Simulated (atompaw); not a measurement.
**LDA (PW92) PAW (atompaw) dataset for phosphorus, non-relativistic all-electron reference.**

The input file (atompaw 4.2.0.5):

```
P 15
LDA-PW loggrid 1500 logderivrange -3 5 201
3 3 0 0 0 0
3 1 3
0 0 0
c
c
v
c
v
2
1.95 1.70 1.85 1.80
y
0.85
n
y
0.2
n
y
0.2
y
1.95
n
custom rrkj gramschmidtortho sinc
3 0 vpsmatchnc
1.95
1.95
1.95
1.95
1.70
1.70
PWSCFOUT
UPFDX 0.0125d0 UPFXMIN -7.d0 UPFZMESH 15.d0
END
```

Command:

```bash
atompaw < P.input > P.log
```

The program printed (summary file):

```
Completed calculations for P (AE)

 Exchange-correlation type: LDA, Perdew-Wang correlation

 Radial integration grid is logarithmic
 r0 =   5.3031253E-04 h =   7.9546880E-03   n =      1500 rmax =   8.0000000E+01

 Non-relativistic calculation

 AEatom converged in  30 iterations
   nz     =  15.00
   delta  =       3.246163549279E-17

 All Electron Orbital energies:
  n  l      occupancy      energy
  1  0      2.0000000E+00 -1.5212363E+02
  2  0      2.0000000E+00 -1.2658276E+01
  3  0      2.0000000E+00 -1.0246273E+00
  2  1      6.0000000E+00 -9.1528230E+00
  3  1      3.0000000E+00 -4.1213236E-01

 Total energy
   Total                    :     -679.88239327784891

 ---
 Completed calculations for P (SC)

 Exchange-correlation type: LDA, Perdew-Wang correlation

 Radial integration grid is logarithmic
 r0 =   5.3031253E-04 h =   7.9546880E-03   n =      1500 rmax =   8.0000000E+01

 Non-relativistic calculation

 SCatom converged in   1 iterations
   nz     =  15.00
   delta  =       7.201564358601E-17

 Valence Electron Orbital energies:
  n  l      occupancy      energy
   3  0      2.0000000E+00 -1.0246273E+00
   3  1      3.0000000E+00 -4.1213236E-01

 Total energy
   Total                    :     -679.88239327872043
   Valence                  :      -52.68844315858029

 PAW parameters:
       lmax =            2
         rc =    1.9637946544945331
        irc =         1034
   rc_shape =    1.7017424446380727
    rc_vloc =    1.8574050333834640
    rc_core =    1.8135920031393558
   Vloc: VPS match (norm-conservation) with l= 3;e=   0.0000E+00
   Projector type: RRKJ pseudization + Gram-Schmidt ortho.
   Sinc^2 compensation charge shape zeroed at   1.7017E+00

 Number of basis functions     6
 No.   n  nodes  l      Energy         Cp coeff         Occ
  1    3    2    0   -0.1024627E+01  0.1000000E+01  0.2000000E+01
  2  999    3    0    0.8500000E+00  0.1397718E-01  0.0000000E+00
  3    3    1    1   -0.4121324E+00  0.1000000E+01  0.3000000E+01
  4  999    2    1    0.2000000E+00  0.3483428E-02  0.0000000E+00
  5  999    0    2    0.2000000E+00  0.1000000E+01  0.0000000E+00
  6  999    1    2    0.1950000E+01 -0.6808586E-01  0.0000000E+00

 Eigenvalues of overlap operator (in the basis of projectors):
    1        3.81805287E-03
    2        2.05438683E-01
    3        7.12374455E-01
    4        9.00709663E-01
    5        5.42297214E+00
    6        7.69781040E+01

 Orbital leakage outside PAW augmentation regions
   orb  is_core?  %out_of_sphere
   1 0    T           0.00
   2 0    T           0.01
   3 0    F          40.69
   2 1    T           0.02
   3 1    F          60.01

 Summary of PAW energies
   Total valence energy     :    -52.68844308737058
   Smooth energy            :      9.84751141770410
   One center               :    -62.53595450507468
   Smooth kinetic           :      5.19180597111750
   Vloc energy              :     -1.78347732323878
   Smooth exch-corr         :     -3.64316539666019
   One-center xc            :    -39.91539258792910

  Detected negative values for pseudo core + nhat
    which may cause trouble
  Please try reducing rc_core and or adjusting compensation charge shape
```

The run took about 0.49 s on one core of a shared server CPU.
